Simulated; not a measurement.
# Molecular dynamics of CH5GeNSi

Input:

```yaml
crystal:
  periodic: [false, false, false]
  atoms:
    - { symbol: Ge, position_ang: [0.242091, 1.283957, -1.175465] }
    - { symbol: C, position_ang: [-0.2486, -0.195067, 0.034245] }
    - { symbol: "N", position_ang: [-1.300673, -0.925402, 0.137592] }
    - { symbol: Si, position_ang: [-0.022485, -1.396377, 1.397466] }
    - { symbol: H, position_ang: [1.536072, 0.869963, -1.918137] }
    - { symbol: H, position_ang: [0.525369, 2.529145, -0.299583] }
    - { symbol: H, position_ang: [-0.911148, 1.555616, -2.173751] }
    - { symbol: H, position_ang: [-0.36482, -1.05059, 2.807718] }
    - { symbol: H, position_ang: [0.632694, -2.717546, 1.172714] }
magnetization:
  spin_polarized: true
basis:
  gaussian: { orbitals: def2-SVP }
hamiltonian:
  xc: pbe
md:
  timestep: 0.5
  n_steps: 150
  ensemble: nve
  temperature: 100.0
  initial_velocities: maxwell_boltzmann
  seed: 961409
```

Launched with:

```bash
$ dft run input.yaml --threads 2 --pin off --max-ram 3072MiB --backend cpu --events-out ev --progress --plain --runs-dir out
```

It starts from a relaxed structure.

Output, in part (one step line in 3, the closing report, with atoms numbered from 0):

```
md step     0: t =     0.00 fs  T =   100.0 K  F+E_penalty+E_count = -66974.79137373 eV  E_kin = 0.090482 eV  conserved = -66974.70089173 eV  (30 SCF iters)
md step     3: t =     1.50 fs  T =    94.8 K  F+E_penalty+E_count = -66974.78666059 eV  E_kin = 0.085783 eV  conserved = -66974.70087736 eV  (27 SCF iters)
md step     6: t =     3.00 fs  T =    81.7 K  F+E_penalty+E_count = -66974.77472174 eV  E_kin = 0.073879 eV  conserved = -66974.70084227 eV  (27 SCF iters)
md step     9: t =     4.50 fs  T =    65.8 K  F+E_penalty+E_count = -66974.76035960 eV  E_kin = 0.059547 eV  conserved = -66974.70081246 eV  (27 SCF iters)
md step    12: t =     6.00 fs  T =    51.9 K  F+E_penalty+E_count = -66974.74771913 eV  E_kin = 0.046917 eV  conserved = -66974.70080179 eV  (27 SCF iters)
md step    15: t =     7.50 fs  T =    41.6 K  F+E_penalty+E_count = -66974.73843605 eV  E_kin = 0.037635 eV  conserved = -66974.70080154 eV  (27 SCF iters)
md step    18: t =     9.00 fs  T =    35.3 K  F+E_penalty+E_count = -66974.73270806 eV  E_kin = 0.031912 eV  conserved = -66974.70079581 eV  (26 SCF iters)
md step    21: t =    10.50 fs  T =    33.8 K  F+E_penalty+E_count = -66974.73136267 eV  E_kin = 0.030579 eV  conserved = -66974.70078398 eV  (27 SCF iters)
md step    24: t =    12.00 fs  T =    38.7 K  F+E_penalty+E_count = -66974.73583776 eV  E_kin = 0.035051 eV  conserved = -66974.70078676 eV  (27 SCF iters)
md step    27: t =    13.50 fs  T =    49.5 K  F+E_penalty+E_count = -66974.74557979 eV  E_kin = 0.044763 eV  conserved = -66974.70081690 eV  (26 SCF iters)
md step    30: t =    15.00 fs  T =    61.5 K  F+E_penalty+E_count = -66974.75646491 eV  E_kin = 0.055609 eV  conserved = -66974.70085556 eV  (26 SCF iters)
md step    33: t =    16.50 fs  T =    69.0 K  F+E_penalty+E_count = -66974.76325948 eV  E_kin = 0.062388 eV  conserved = -66974.70087170 eV  (26 SCF iters)
md step    36: t =    18.00 fs  T =    69.3 K  F+E_penalty+E_count = -66974.76358712 eV  E_kin = 0.062727 eV  conserved = -66974.70085995 eV  (26 SCF iters)
md step    39: t =    19.50 fs  T =    64.1 K  F+E_penalty+E_count = -66974.75881267 eV  E_kin = 0.057973 eV  conserved = -66974.70084009 eV  (27 SCF iters)
md step    42: t =    21.00 fs  T =    56.0 K  F+E_penalty+E_count = -66974.75151070 eV  E_kin = 0.050680 eV  conserved = -66974.70083105 eV  (27 SCF iters)
md step    45: t =    22.50 fs  T =    46.6 K  F+E_penalty+E_count = -66974.74295889 eV  E_kin = 0.042127 eV  conserved = -66974.70083167 eV  (26 SCF iters)
md step    48: t =    24.00 fs  T =    35.8 K  F+E_penalty+E_count = -66974.73324759 eV  E_kin = 0.032422 eV  conserved = -66974.70082575 eV  (27 SCF iters)
md step    51: t =    25.50 fs  T =    24.9 K  F+E_penalty+E_count = -66974.72333227 eV  E_kin = 0.022528 eV  conserved = -66974.70080398 eV  (26 SCF iters)
md step    54: t =    27.00 fs  T =    17.0 K  F+E_penalty+E_count = -66974.71618562 eV  E_kin = 0.015406 eV  conserved = -66974.70077936 eV  (25 SCF iters)
md step    57: t =    28.50 fs  T =    15.8 K  F+E_penalty+E_count = -66974.71504796 eV  E_kin = 0.014272 eV  conserved = -66974.70077606 eV  (26 SCF iters)
md step    60: t =    30.00 fs  T =    21.6 K  F+E_penalty+E_count = -66974.72033905 eV  E_kin = 0.019541 eV  conserved = -66974.70079854 eV  (27 SCF iters)
md step    63: t =    31.50 fs  T =    31.3 K  F+E_penalty+E_count = -66974.72911488 eV  E_kin = 0.028290 eV  conserved = -66974.70082441 eV  (27 SCF iters)
md step    66: t =    33.00 fs  T =    41.0 K  F+E_penalty+E_count = -66974.73789086 eV  E_kin = 0.037057 eV  conserved = -66974.70083431 eV  (27 SCF iters)
md step    69: t =    34.50 fs  T =    49.0 K  F+E_penalty+E_count = -66974.74515184 eV  E_kin = 0.044318 eV  conserved = -66974.70083385 eV  (27 SCF iters)
md step    72: t =    36.00 fs  T =    55.2 K  F+E_penalty+E_count = -66974.75080762 eV  E_kin = 0.049969 eV  conserved = -66974.70083865 eV  (31 SCF iters)
md step    75: t =    37.50 fs  T =    58.9 K  F+E_penalty+E_count = -66974.75416360 eV  E_kin = 0.053311 eV  conserved = -66974.70085289 eV  (28 SCF iters)
md step    78: t =    39.00 fs  T =    58.1 K  F+E_penalty+E_count = -66974.75339832 eV  E_kin = 0.052535 eV  conserved = -66974.70086288 eV  (27 SCF iters)
md step    81: t =    40.50 fs  T =    51.4 K  F+E_penalty+E_count = -66974.74732816 eV  E_kin = 0.046476 eV  conserved = -66974.70085257 eV  (26 SCF iters)
md step    84: t =    42.00 fs  T =    40.6 K  F+E_penalty+E_count = -66974.73755471 eV  E_kin = 0.036734 eV  conserved = -66974.70082104 eV  (26 SCF iters)
md step    87: t =    43.50 fs  T =    30.5 K  F+E_penalty+E_count = -66974.72840297 eV  E_kin = 0.027613 eV  conserved = -66974.70079004 eV  (27 SCF iters)
md step    90: t =    45.00 fs  T =    25.7 K  F+E_penalty+E_count = -66974.72404038 eV  E_kin = 0.023258 eV  conserved = -66974.70078276 eV  (26 SCF iters)
md step    93: t =    46.50 fs  T =    27.4 K  F+E_penalty+E_count = -66974.72554698 eV  E_kin = 0.024750 eV  conserved = -66974.70079678 eV  (26 SCF iters)
md step    96: t =    48.00 fs  T =    33.6 K  F+E_penalty+E_count = -66974.73118689 eV  E_kin = 0.030376 eV  conserved = -66974.70081107 eV  (32 SCF iters)
md step    99: t =    49.50 fs  T =    42.2 K  F+E_penalty+E_count = -66974.73900696 eV  E_kin = 0.038191 eV  conserved = -66974.70081640 eV  (27 SCF iters)
md step   102: t =    51.00 fs  T =    52.2 K  F+E_penalty+E_count = -66974.74809337 eV  E_kin = 0.047271 eV  conserved = -66974.70082273 eV  (26 SCF iters)
md step   105: t =    52.50 fs  T =    62.5 K  F+E_penalty+E_count = -66974.75742813 eV  E_kin = 0.056589 eV  conserved = -66974.70083931 eV  (27 SCF iters)
md step   108: t =    54.00 fs  T =    70.5 K  F+E_penalty+E_count = -66974.76467969 eV  E_kin = 0.063819 eV  conserved = -66974.70086035 eV  (26 SCF iters)
md step   111: t =    55.50 fs  T =    73.1 K  F+E_penalty+E_count = -66974.76696728 eV  E_kin = 0.066098 eV  conserved = -66974.70086961 eV  (27 SCF iters)
md step   114: t =    57.00 fs  T =    68.8 K  F+E_penalty+E_count = -66974.76308058 eV  E_kin = 0.062224 eV  conserved = -66974.70085615 eV  (26 SCF iters)
md step   117: t =    58.50 fs  T =    59.8 K  F+E_penalty+E_count = -66974.75492101 eV  E_kin = 0.054094 eV  conserved = -66974.70082723 eV  (27 SCF iters)
md step   120: t =    60.00 fs  T =    50.4 K  F+E_penalty+E_count = -66974.74637917 eV  E_kin = 0.045573 eV  conserved = -66974.70080572 eV  (27 SCF iters)
md step   123: t =    61.50 fs  T =    43.8 K  F+E_penalty+E_count = -66974.74041960 eV  E_kin = 0.039616 eV  conserved = -66974.70080320 eV  (25 SCF iters)
md step   126: t =    63.00 fs  T =    40.6 K  F+E_penalty+E_count = -66974.73757028 eV  E_kin = 0.036762 eV  conserved = -66974.70080809 eV  (26 SCF iters)
md step   129: t =    64.50 fs  T =    40.4 K  F+E_penalty+E_count = -66974.73733698 eV  E_kin = 0.036531 eV  conserved = -66974.70080581 eV  (27 SCF iters)
md step   132: t =    66.00 fs  T =    43.3 K  F+E_penalty+E_count = -66974.73999123 eV  E_kin = 0.039190 eV  conserved = -66974.70080099 eV  (27 SCF iters)
md step   135: t =    67.50 fs  T =    50.0 K  F+E_penalty+E_count = -66974.74606286 eV  E_kin = 0.045255 eV  conserved = -66974.70080812 eV  (27 SCF iters)
md step   138: t =    69.00 fs  T =    59.3 K  F+E_penalty+E_count = -66974.75447079 eV  E_kin = 0.053638 eV  conserved = -66974.70083231 eV  (27 SCF iters)
md step   141: t =    70.50 fs  T =    67.5 K  F+E_penalty+E_count = -66974.76191298 eV  E_kin = 0.061052 eV  conserved = -66974.70086097 eV  (28 SCF iters)
md step   144: t =    72.00 fs  T =    70.3 K  F+E_penalty+E_count = -66974.76452733 eV  E_kin = 0.063652 eV  conserved = -66974.70087484 eV  (32 SCF iters)
md step   147: t =    73.50 fs  T =    66.0 K  F+E_penalty+E_count = -66974.76054482 eV  E_kin = 0.059682 eV  conserved = -66974.70086302 eV  (35 SCF iters)
md step   150: t =    75.00 fs  T =    56.1 K  F+E_penalty+E_count = -66974.75163610 eV  E_kin = 0.050800 eV  conserved = -66974.70083579 eV  (31 SCF iters)
Total energy: -66974.75167502 eV, -2461.2767269399 hartree
Atom 0 at     0.241276     1.268903    -1.159880 Å, force    -0.064998     0.447070    -0.227983 eV/Å
Atom 1 at    -0.256994    -0.193893     0.037148 Å, force    -0.209008     0.434221    -0.543659 eV/Å
Atom 2 at    -1.323879    -0.909807     0.130067 Å, force     0.283104     0.013519     0.134402 eV/Å
Atom 3 at    -0.008522    -1.371129     1.365632 Å, force    -0.130824    -0.429326     0.494970 eV/Å
Atom 4 at     1.558261     0.916959    -1.864962 Å, force     0.239061    -0.147691    -0.051133 eV/Å
Atom 5 at     0.474244     2.594958    -0.376788 Å, force    -0.073613    -0.178436     0.063733 eV/Å
Atom 6 at    -0.850503     1.481378    -2.234982 Å, force    -0.098048    -0.005996     0.011678 eV/Å
Atom 7 at    -0.325688    -0.970666     2.765796 Å, force     0.039073    -0.100797     0.069567 eV/Å
Atom 8 at     0.654016    -2.685516     1.133866 Å, force     0.015254    -0.032565     0.048424 eV/Å
Dipole moment:     0.318285     0.092556     0.090641 e Å
```

All steps were run. The conserved energy stayed within 0.013 meV per atom of its start (net change 0.0062 meV per atom), so the integration is sound. The temperature averaged 0.52 of the 100 K drawn at the start: a run that starts near a minimum puts about half its kinetic energy into the potential. A run of 0.075 ps of so small a system gives no equilibrium averages.

The same pairs are bonded in the first frame and the last. Pairs count as bonded within 1.25 times the sum of covalent radii (0.12 Å more for H–H).

Last frame:

```xyz
9
Properties=species:S:1:pos:R:3
Ge 0.241 1.269 -1.160
C -0.257 -0.194 0.037
N -1.324 -0.910 0.130
Si -0.009 -1.371 1.366
H 1.558 0.917 -1.865
H 0.474 2.595 -0.377
H -0.851 1.481 -2.235
H -0.326 -0.971 2.766
H 0.654 -2.686 1.134
```

The run took 11 min on 2 threads of Arm Neoverse N1 (shared host), peak memory 0.18 GiB.
